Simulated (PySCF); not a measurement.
Isomers of C4H11FOSi.

All values: PBE0/def2-SVPD (PySCF) at GFN2-xTB geometries, gas phase, one conformer each. Core orbitals are frozen in the response; Δα² is half the sum of the squared differences of the principal polarisabilities.

Question: Rank by HOMO energy, highest first.
A. `[CH3:1][O:2][SiH2:3][CH2:4][CH2:5][CH2:6][F:7]` with C1–O2–Si3–C4 -179°, O2–Si3–C4–C5 -177°, Si3–C4–C5–C6 -178°, C4–C5–C6–F7 -178°
B. `[CH3:1][CH:2]([CH3:3])[O:4][Si@H:5]([CH3:6])[F:7]` with C1–C2–O4–Si5 159°, C2–O4–Si5–C6 177°
C. `[CH3:1][C:2]([CH3:3])([CH2:4][F:5])[O:6][SiH3:7]` with C1–C2–C4–F5 -52°, C1–C2–O6–Si7 71°

Answer: C (-8.06 eV), A (-8.19 eV), B (-8.41 eV).

Question: Rank by polarisability anisotropy Δα, lowest first.
A. `[CH3:1][CH:2]([CH3:3])[O:4][Si@H:5]([CH3:6])[F:7]` with C1–C2–O4–Si5 159°, C2–O4–Si5–C6 177°
B. `[CH3:1][O:2][SiH2:3][CH2:4][CH2:5][CH2:6][F:7]` with C1–O2–Si3–C4 -179°, O2–Si3–C4–C5 -177°, Si3–C4–C5–C6 -178°, C4–C5–C6–F7 -178°
C. `[CH3:1][C:2]([CH3:3])([CH2:4][F:5])[O:6][SiH3:7]` with C1–C2–C4–F5 -52°, C1–C2–O6–Si7 71°
D. `[CH3:1][O:2][SiH2:3][C:4]([CH3:5])([CH3:6])[F:7]` with C1–O2–Si3–C4 178°, O2–Si3–C4–C5 168°

Answer: C (1.49 Å³), A (2.31 Å³), D (2.71 Å³), B (4.09 Å³).

All values together:

```json
{"SMILES": "CO[SiH2]C(C)(C)F", "μ (D)": "2.19", "HOMO (eV)": "-7.96", "LUMO (eV)": "0.31", "α (Å³)": "11.89", "Δα (Å³)": "2.71"}
{"SMILES": "CO[SiH2]CCCF", "μ (D)": "2.40", "HOMO (eV)": "-8.19", "LUMO (eV)": "0.31", "α (Å³)": "11.95", "Δα (Å³)": "4.09"}
{"SMILES": "CC(C)(CF)O[SiH3]", "μ (D)": "1.81", "HOMO (eV)": "-8.06", "LUMO (eV)": "0.34", "α (Å³)": "11.68", "Δα (Å³)": "1.49"}
{"SMILES": "CC(C)O[Si@H](C)F", "μ (D)": "1.51", "HOMO (eV)": "-8.41", "LUMO (eV)": "0.71", "α (Å³)": "11.44", "Δα (Å³)": "2.31"}
```

Conformers: `[CH3:1][O:2][SiH2:3][C:4]([CH3:5])([CH3:6])[F:7]` with C1–O2–Si3–C4 178°, O2–Si3–C4–C5 168°; `[CH3:1][O:2][SiH2:3][CH2:4][CH2:5][CH2:6][F:7]` with C1–O2–Si3–C4 -179°, O2–Si3–C4–C5 -177°, Si3–C4–C5–C6 -178°, C4–C5–C6–F7 -178°; `[CH3:1][C:2]([CH3:3])([CH2:4][F:5])[O:6][SiH3:7]` with C1–C2–C4–F5 -52°, C1–C2–O6–Si7 71°; `[CH3:1][CH:2]([CH3:3])[O:4][Si@H:5]([CH3:6])[F:7]` with C1–C2–O4–Si5 159°, C2–O4–Si5–C6 177°.

Timing: 4 timed runs behind this (TDDFT PBE0/def2-SVPD; inputs of 18 atoms) needed 35 to 46 s of wall time each, on one thread of Intel Xeon 6975P-C or Intel Xeon Platinum 8581C. The hosts were shared with other jobs, which can slow a run.
